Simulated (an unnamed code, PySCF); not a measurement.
BBr$_{2}$, charge +1, singlet, at a GFN2-xTB geometry (a state made from the parent by changing its charge). Base run: CASSCF(4,6)/6-31G run with PySCF.

Here is a job for PySCF.
```python
from pyscf import gto, scf, mcscf
import numpy

mol = gto.M(
    atom='''
Br   -0.00000000   -0.00000000   -1.74085431
B     0.00000000    0.00000000    0.00000000
Br    0.00000000    0.00000000    1.74085431
''',
    basis='6-31g',
    charge=1,
    verbose=4,
)

mf = scf.RHF(mol)
mf.kernel()
mc = mcscf.CASSCF(mf, 6, 4)
mc.fix_spin_(ss=0.0)
mc.kernel()
occ = numpy.linalg.eigvalsh(mc.fcisolver.make_rdm1(mc.ci, mc.ncas, mc.nelecas))[::-1]
ss = mc.fcisolver.spin_square(mc.ci, mc.ncas, mc.nelecas)[0]
print('natural occupations', occ.round(4), ' <S^2>', round(ss, 4))
```

All rows were run with PySCF.

The base run was repeated with changes; each row names its change, and settings that it needs were set with it.

```csv
change,ΔE vs base (kcal/mol),natural occupations,<S^2> of the state
base,0.000,1.98 1.98 0.01 0.01 0.00 0.00,0.00
state_average = 2 states,6.20,-,-
"active space = 2 electrons, 4 orbitals",1.03,1.98 0.01 0.00 0.00,0.00
"active space = 8 electrons, 7 orbitals",-9.97,1.98 1.98 1.98 1.98 0.04 0.04 0.00,0.00
correction = SC-NEVPT2,-272.2,1.98 1.98 0.01 0.01 0.00 0.00,0.00
"active space = 4 electrons, 3 orbitals",6.22,2.00 1.99 0.01,0.00
orbitals = fixed (CASCI),2.73,1.99 1.99 0.01 0.01 0.00 0.00,0.00
"active space = 8 electrons, 9 orbitals",…,…,0.00
start = MP2 natural orbitals,-8.89,1.98 1.98 0.02 0.01 0.00 0.00,0.00
```

**Question.** Complete the blanks.

**Answer.** 
- active space = 8 electrons, 9 orbitals, ΔE vs base (kcal/mol): -11.05
- active space = 8 electrons, 9 orbitals, natural occupations: 1.98 1.98 1.98 1.98 0.04 0.04 0.00 0.00 0.00

Active orbitals are taken around the Fermi level unless the row says otherwise; CASSCF can end in different local minima, and the base run is not the lowest: the start from MP2 natural orbitals ends below it. State-averaged rows give the lowest state.
